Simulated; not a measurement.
Relaxations of different proposals for one formula. C2H8AlN. Multiplicity 1 throughout.

A. C[C@@H](N)[AlH2]
B. CN[CH2][AlH2]
C. C[N](C)[AlH2]
D. C[NH][AlH][CH3]
E. CC[NH][AlH2]
F. C[CH2][AlH][NH2]
G. [CH3][AlH][CH2]N

Task: Which starts end as the molecule drawn (same bond graph) with PBE0/def2-TZVP, restricted as run?

Result: B, C, D, E, F. The others end as: A → formed Al–N (bonds: 1 Al–C, 2 Al–H, 1 Al–N, 1 C–C, 4 C–H, 1 C–N, 2 H–N); G → formed Al–N (bonds: 2 Al–C, 1 Al–H, 1 Al–N, 5 C–H, 1 C–N, 2 H–N).

|  | first stationary point | ΔE (kcal/mol) |
|---|---|---|
| A | minimum | 30.6 |
| B | minimum | 50.2 |
| C | minimum | 21.9 |
| D | minimum | 5.3 |
| E | minimum | 13.6 |
| F | minimum | 0.0 |
| G | minimum | 22.2 |

ΔE is the electronic energy of the final structure above the lowest one found. Bonds are judged by distance (1.2 times the sum of covalent radii, 1.32 for bridging hydrogen, 1.5 where pieces are held stiffly; atoms across a flat four-ring of two O, N, S or halogen bridges, and doubly bridged s-block atoms, are not joined). A few starts can't show that the lowest structure is among them. Each isomer stands in the conformation that its start led to.
